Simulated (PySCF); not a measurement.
PySCF input file for Mg(SiH3)(OSiH3) (H₆MgOSi₂), SMILES [SiH3][O][Mg][SiH3], r2SCAN/def2-TZVP. The structure is a stationary point at ωB97X-D3(BJ)/def2-SVP. The structure was generated by enumeration; whether it is a known compound was not checked. Other conformers were not sampled.

```python
import numpy as np
from pyscf import gto, scf, dft, lo
from pyscf.data import radii
from pyscf.prop.polarizability import rks as pol

mol = gto.M(
    atom='''
    Mg    0.00000000   -0.00000000    0.54964904
    Si   -0.00000000    0.00000000    3.08688351
    H    -0.82361265   -1.11507837    3.65611110
    H    -0.55387987    1.27080866    3.65611111
    H     1.37749251   -0.15573030    3.65611111
    O    -0.00000000    0.00000000   -1.25240283
    Si    0.00000000   -0.00000000   -2.88940959
    H    -1.17774210    0.74640652   -3.43651134
    H    -0.05753596   -1.39315785   -3.43651134
    H     1.23527806    0.64675132   -3.43651134
    ''',
    basis='def2-TZVP',
    charge=0,
    spin=0,
    symmetry=True,
    max_memory=1600,
    verbose=4,
)
mf = dft.RKS(mol, xc='r2scan').density_fit(auxbasis='def2-universal-jkfit')
mf.grids.level = 4
mf.conv_tol = 1e-10
mf.max_cycle = 100
mf.kernel()
mf.analyze()

# [left out here: the lines that compute and print the populations, bond orders and multipoles]
```

Output:

```
PySCF version 2.14.0

[INPUT] verbose = 4
[INPUT] num. atoms = 10
[INPUT] num. electrons = 54
[INPUT] charge = 0
[INPUT] spin (= nelec alpha-beta = 2S) = 0
[INPUT] symmetry True subgroup None
[INPUT] Mole.unit = angstrom
[INPUT] Symbol           X                Y                Z      unit          X                Y                Z       unit  Magmom
[INPUT]  1 Mg     0.000000000000   0.000000000000   0.549649040000 AA    0.000000000000   0.000000000000   1.038686150230 Bohr   0.0
[INPUT]  2 Si     0.000000000000   0.000000000000   3.086883510000 AA    0.000000000000   0.000000000000   5.833364412336 Bohr   0.0
[INPUT]  3 H     -0.823612650000  -1.115078370000   3.656111100000 AA   -1.556402341227  -2.107192726726   6.909048659982 Bohr   0.0
[INPUT]  4 H     -0.553879870000   1.270808660000   3.656111110000 AA   -1.046681260210   2.401480324126   6.909048678880 Bohr   0.0
[INPUT]  5 H      1.377492510000  -0.155730300000   3.656111110000 AA    2.603083582540  -0.294287616296   6.909048678880 Bohr   0.0
[INPUT]  6 O      0.000000000000   0.000000000000  -1.252402830000 AA    0.000000000000   0.000000000000  -2.366698346330 Bohr   0.0
[INPUT]  7 Si     0.000000000000   0.000000000000  -2.889409590000 AA    0.000000000000   0.000000000000  -5.460192786792 Bohr   0.0
[INPUT]  8 H     -1.177742100000   0.746406520000  -3.436511340000 AA   -2.225610014370   1.410503900390  -6.494065256562 Bohr   0.0
[INPUT]  9 H     -0.057535960000  -1.393157850000  -3.436511340000 AA   -0.108727206714  -2.632686784788  -6.494065256562 Bohr   0.0
[INPUT] 10 H      1.235278060000   0.646751320000  -3.436511340000 AA    2.334337221084   1.222182865501  -6.494065256562 Bohr   0.0

nuclear repulsion = 212.090214003686
point group symmetry = C3, use subgroup C1
symmetry origin: [-3.49949279e-10 -6.99898563e-10  6.99898082e-10]
symmetry axis x: [ 9.99424836e-01 -3.39116023e-02  8.51076368e-11]
symmetry axis y: [ 3.39116023e-02  9.99424836e-01 -2.37635037e-11]
symmetry axis z: [-8.42528223e-11  2.66356800e-11  1.00000000e+00]
num. orbitals of irrep A = 173
number of shells = 73
number of NR pGTOs = 273
number of NR cGTOs = 173
basis = def2-TZVP
ecp = {}


[settings echo left out]
init E= -857.678529728459
  HOMO = -0.268609967721702  LUMO = -0.0901718011354887  gap/eV = 4.85555
cycle= 1 E= -857.710873012156  delta_E= -0.0323  |g|= 1.01  |ddm|= 2.47
  HOMO = -0.0726953604557858  LUMO = -0.0261910951985024  gap/eV = 1.26545
cycle= 2 E= -855.391729932728  delta_E= 2.32  |g|= 3.06  |ddm|= 2.27
  HOMO = -0.213759989105536  LUMO = -0.0583940853841209  gap/eV = 4.22772
cycle= 3 E= -857.886553744013  delta_E= -2.49  |g|= 0.193  |ddm|=    2
  HOMO = -0.24083092954623  LUMO = -0.0557788615665654  gap/eV = 5.03552
cycle= 4 E= -857.897604688482  delta_E= -0.0111  |g|= 0.128  |ddm|= 0.426
  HOMO = -0.245890368094938  LUMO = -0.0536606755161661  gap/eV = 5.23084
cycle= 5 E= -857.902838600764  delta_E= -0.00523  |g|= 0.0266  |ddm|= 0.159
  HOMO = -0.246235973402253  LUMO = -0.0541309738227801  gap/eV = 5.22744
cycle= 6 E= -857.902965012313  delta_E= -0.000126  |g|= 0.00704  |ddm|= 0.0196
  HOMO = -0.245373367223985  LUMO = -0.0536569235750802  gap/eV = 5.21687
cycle= 7 E= -857.902973787413  delta_E= -8.78e-06  |g|= 0.00181  |ddm|= 0.00633
  HOMO = -0.245630941172113  LUMO = -0.0537469591704388  gap/eV = 5.22143
cycle= 8 E= -857.902974624061  delta_E= -8.37e-07  |g|= 0.000315  |ddm|= 0.00189
  HOMO = -0.245601905143023  LUMO = -0.05373200310129  gap/eV = 5.22105
cycle= 9 E= -857.902974656925  delta_E= -3.29e-08  |g|= 3.86e-05  |ddm|= 0.000446
  HOMO = -0.245597853736595  LUMO = -0.0537289426670287  gap/eV = 5.22102
cycle= 10 E= -857.902974657385  delta_E= -4.6e-10  |g|= 8.34e-06  |ddm|= 4.72e-05
  HOMO = -0.245599099053632  LUMO = -0.0537290261065952  gap/eV = 5.22105
cycle= 11 E= -857.902974657405  delta_E= -2e-11  |g|= 1.56e-06  |ddm|= 1.1e-05
  HOMO = -0.245598891860401  LUMO = -0.0537288169719738  gap/eV = 5.22105
Extra cycle  E= -857.902974657404  delta_E= 1.14e-12  |g|= 1.33e-06  |ddm|= 2.92e-06
converged SCF energy = -857.902974657404
**** SCF Summaries ****
Total Energy =                        -857.902974657403774
Nuclear Repulsion Energy =             212.090214003686242
One-electron Energy =                -1613.078718273750383
Two-electron Energy =                  543.085529612660366
Two-electron Coulomb Energy =          612.230402453064812
DFT Exchange-Correlation Energy =      -69.144872840404432
HOMO-LUMO gap [eV] =                     5.221050673475292
**** MO energy ****
MO #1   energy= -65.8115647566034  occ= 2
MO #2   energy= -65.8033816229837  occ= 2
MO #3   energy= -46.5771181230721  occ= 2
MO #4   energy= -18.912526136561   occ= 2
MO #5   energy= -5.18792642151801  occ= 2
MO #6   energy= -5.18562102602636  occ= 2
MO #7   energy= -3.52946223103474  occ= 2
MO #8   energy= -3.52881118224914  occ= 2
MO #9   energy= -3.52881105372519  occ= 2
MO #10  energy= -3.52649568521528  occ= 2
MO #11  energy= -3.52649563145044  occ= 2
[...]
MO #172 energy= 11.1846582388562   occ= 0
MO #173 energy= 43.5223922436669   occ= 0
 ** Mulliken pop on meta-lowdin orthogonal AOs  **
 ** Mulliken pop  **
pop of  0 Mg 1s           1.99998
pop of  0 Mg 2s           1.99979
pop of  0 Mg 3s           0.59821
pop of  0 Mg 4s           0.00603
pop of  0 Mg 5s           0.00027
pop of  0 Mg 2px          1.99984
pop of  0 Mg 2py          1.99984
pop of  0 Mg 2pz          1.99990
pop of  0 Mg 3px          0.01717
pop of  0 Mg 3py          0.01717
pop of  0 Mg 3pz          0.01804
pop of  0 Mg 4px          0.00065
pop of  0 Mg 4py          0.00065
pop of  0 Mg 4pz          0.00707
pop of  0 Mg 5px          0.00079
pop of  0 Mg 5py          0.00079
pop of  0 Mg 5pz          0.00437
pop of  0 Mg 3dxy         0.00000
pop of  0 Mg 3dyz         0.00052
pop of  0 Mg 3dz^2        0.00078
pop of  0 Mg 3dxz         0.00052
pop of  0 Mg 3dx2-y2      0.00000
pop of  0 Mg 4dxy         0.00011
pop of  0 Mg 4dyz         0.00578
pop of  0 Mg 4dz^2        0.00380
pop of  0 Mg 4dxz         0.00578
pop of  0 Mg 4dx2-y2      0.00011
pop of  0 Mg 5dxy         0.00003
pop of  0 Mg 5dyz         0.00064
pop of  0 Mg 5dz^2        0.00047
pop of  0 Mg 5dxz         0.00064
pop of  0 Mg 5dx2-y2      0.00003
pop of  1 Si 1s           1.99998
pop of  1 Si 2s           1.99976
pop of  1 Si 3s           1.24180
pop of  1 Si 4s           0.00765
pop of  1 Si 5s           0.00031
pop of  1 Si 2px          1.99989
pop of  1 Si 2py          1.99989
pop of  1 Si 2pz          1.99989
pop of  1 Si 3px          0.87026
pop of  1 Si 3py          0.87026
pop of  1 Si 3pz          1.25374
pop of  1 Si 4px          0.00539
pop of  1 Si 4py          0.00539
pop of  1 Si 4pz          0.00284
pop of  1 Si 5px          0.00032
pop of  1 Si 5py          0.00032
pop of  1 Si 5pz          0.00072
pop of  1 Si 6px          0.00003
pop of  1 Si 6py          0.00003
pop of  1 Si 6pz          0.00004
pop of  1 Si 3dxy         0.00527
pop of  1 Si 3dyz         0.00105
pop of  1 Si 3dz^2        0.01554
pop of  1 Si 3dxz         0.00105
pop of  1 Si 3dx2-y2      0.00527
pop of  1 Si 4dxy         0.00090
pop of  1 Si 4dyz         0.00179
pop of  1 Si 4dz^2        0.00086
pop of  1 Si 4dxz         0.00179
pop of  1 Si 4dx2-y2      0.00090
pop of  1 Si 4f-3         0.00007
pop of  1 Si 4f-2         0.00003
pop of  1 Si 4f-1         0.00005
pop of  1 Si 4f+0         0.00108
pop of  1 Si 4f+1         0.00005
pop of  1 Si 4f+2         0.00003
pop of  1 Si 4f+3         0.00057
pop of  2 H 1s            1.05744
pop of  2 H 2s            0.00263
pop of  2 H 3s            0.00038
pop of  2 H 2px           0.00085
pop of  2 H 2py           0.00155
pop of  2 H 2pz           0.00052
pop of  3 H 1s            1.05744
pop of  3 H 2s            0.00263
pop of  3 H 3s            0.00038
pop of  3 H 2px           0.00038
pop of  3 H 2py           0.00202
pop of  3 H 2pz           0.00052
pop of  4 H 1s            1.05744
pop of  4 H 2s            0.00263
pop of  4 H 3s            0.00038
pop of  4 H 2px           0.00237
pop of  4 H 2py           0.00003
pop of  4 H 2pz           0.00052
pop of  5 O 1s            1.99995
pop of  5 O 2s            1.73137
pop of  5 O 3s            0.00523
pop of  5 O 4s            0.00108
pop of  5 O 5s            0.00006
pop of  5 O 2px           1.85936
pop of  5 O 2py           1.85936
pop of  5 O 2pz           1.66278
pop of  5 O 3px           0.01490
pop of  5 O 3py           0.01490
pop of  5 O 3pz           0.00513
pop of  5 O 4px           0.00020
pop of  5 O 4py           0.00020
pop of  5 O 4pz           0.00268
pop of  5 O 3dxy          0.00002
pop of  5 O 3dyz          0.00012
pop of  5 O 3dz^2         0.00298
pop of  5 O 3dxz          0.00012
pop of  5 O 3dx2-y2       0.00002
pop of  5 O 4dxy          0.00001
pop of  5 O 4dyz          0.00001
pop of  5 O 4dz^2         0.00041
pop of  5 O 4dxz          0.00001
pop of  5 O 4dx2-y2       0.00001
pop of  5 O 4f-3          0.00000
pop of  5 O 4f-2          0.00000
pop of  5 O 4f-1          0.00032
pop of  5 O 4f+0          0.00061
pop of  5 O 4f+1          0.00032
pop of  5 O 4f+2          0.00000
pop of  5 O 4f+3          0.00000
pop of  6 Si 1s           1.99998
pop of  6 Si 2s           1.99975
pop of  6 Si 3s           1.01098
pop of  6 Si 4s           0.00516
pop of  6 Si 5s           0.00027
pop of  6 Si 2px          1.99990
pop of  6 Si 2py          1.99990
pop of  6 Si 2pz          1.99990
pop of  6 Si 3px          0.83437
pop of  6 Si 3py          0.83437
pop of  6 Si 3pz          0.47385
pop of  6 Si 4px          0.00911
pop of  6 Si 4py          0.00911
pop of  6 Si 4pz          0.01205
pop of  6 Si 5px          0.00034
pop of  6 Si 5py          0.00034
pop of  6 Si 5pz          0.00185
pop of  6 Si 6px          0.00003
pop of  6 Si 6py          0.00003
pop of  6 Si 6pz          0.00015
pop of  6 Si 3dxy         0.00458
pop of  6 Si 3dyz         0.01623
pop of  6 Si 3dz^2        0.00633
pop of  6 Si 3dxz         0.01623
pop of  6 Si 3dx2-y2      0.00458
pop of  6 Si 4dxy         0.00139
pop of  6 Si 4dyz         0.00146
pop of  6 Si 4dz^2        0.00253
pop of  6 Si 4dxz         0.00146
pop of  6 Si 4dx2-y2      0.00139
pop of  6 Si 4f-3         0.00067
pop of  6 Si 4f-2         0.00030
pop of  6 Si 4f-1         0.00016
pop of  6 Si 4f+0         0.00115
pop of  6 Si 4f+1         0.00016
pop of  6 Si 4f+2         0.00030
pop of  6 Si 4f+3         0.00001
pop of  7 H 1s            1.12889
pop of  7 H 2s            0.00300
pop of  7 H 3s            0.00131
pop of  7 H 2px           0.00274
pop of  7 H 2py           0.00113
pop of  7 H 2pz           0.00052
pop of  8 H 1s            1.12889
pop of  8 H 2s            0.00300
pop of  8 H 3s            0.00131
pop of  8 H 2px           0.00005
pop of  8 H 2py           0.00381
pop of  8 H 2pz           0.00052
pop of  9 H 1s            1.12889
pop of  9 H 2s            0.00300
pop of  9 H 3s            0.00131
pop of  9 H 2px           0.00301
pop of  9 H 2py           0.00086
pop of  9 H 2pz           0.00052
 [note: PySCF takes these on meta-Lowdin orbitals]
 ** Mulliken atomic charges  **
charge of    0Mg =      1.31023
charge of    1Si =     -0.29482
charge of    2H =     -0.06337
charge of    3H =     -0.06337
charge of    4H =     -0.06337
charge of    5O =     -1.16218
charge of    6Si =      0.74964
charge of    7H =     -0.13758
charge of    8H =     -0.13758
charge of    9H =     -0.13758
Dipole moment(X, Y, Z, Debye): -0.00001, -0.00000,  1.23259
Mulliken charges [ 0.8346 -0.1617 -0.0357 -0.0357 -0.0357 -0.6786  0.3384 -0.0752 -0.0752
 -0.0752] spin [0. 0. 0. 0. 0. 0. 0. 0. 0. 0.]
lowdin charges [ 0.3909  0.0044 -0.0207 -0.0207 -0.0207 -0.2617  0.1071 -0.0596 -0.0596
 -0.0596] spin [0. 0. 0. 0. 0. 0. 0. 0. 0. 0.]
meta_lowdin charges [ 1.3102 -0.2948 -0.0634 -0.0634 -0.0634 -1.1622  0.7496 -0.1376 -0.1376
 -0.1376] spin [0. 0. 0. 0. 0. 0. 0. 0. 0. 0.]
IAO charges [ 1.4196 -0.2706 -0.0913 -0.0913 -0.0913 -1.2289  0.8855 -0.1772 -0.1772
 -0.1772] spin [0. 0. 0. 0. 0. 0. 0. 0. 0. 0.]
bond order Mg1-Si2: Mayer 0.864, Wiberg (Lowdin) 1.114
bond order Si2-H3: Mayer 0.935, Wiberg (Lowdin) 0.942
bond order Si2-H4: Mayer 0.935, Wiberg (Lowdin) 0.942
bond order Si2-H5: Mayer 0.935, Wiberg (Lowdin) 0.942
bond order Mg1-O6: Mayer 0.736, Wiberg (Lowdin) 1.088
bond order Mg1-Si7: Mayer 0.038, Wiberg (Lowdin) 0.158
bond order O6-Si7: Mayer 1.255, Wiberg (Lowdin) 1.798
bond order Si7-H8: Mayer 0.937, Wiberg (Lowdin) 0.964
bond order Si7-H9: Mayer 0.937, Wiberg (Lowdin) 0.964
bond order Si7-H10: Mayer 0.937, Wiberg (Lowdin) 0.964
dipole / D [-0.     -0.      1.2326] traceless quadrupole (Buckingham) / D A [[ 8.15370e+00  0.00000e+00  1.00000e-04]
 [ 0.00000e+00  8.15370e+00  1.00000e-04]
 [ 1.00000e-04  1.00000e-04 -1.63074e+01]]
ESP charges [ 0.8049 -0.3591  0.0169  0.0166  0.0161 -0.5136  0.2594 -0.0802 -0.0808
 -0.0803]
Isotropic polarizability 89.873236995
Polarizability anisotropy 36.1676660191
```

Self-consistency was reached.

Cost: around 3 core-minutes (rough).
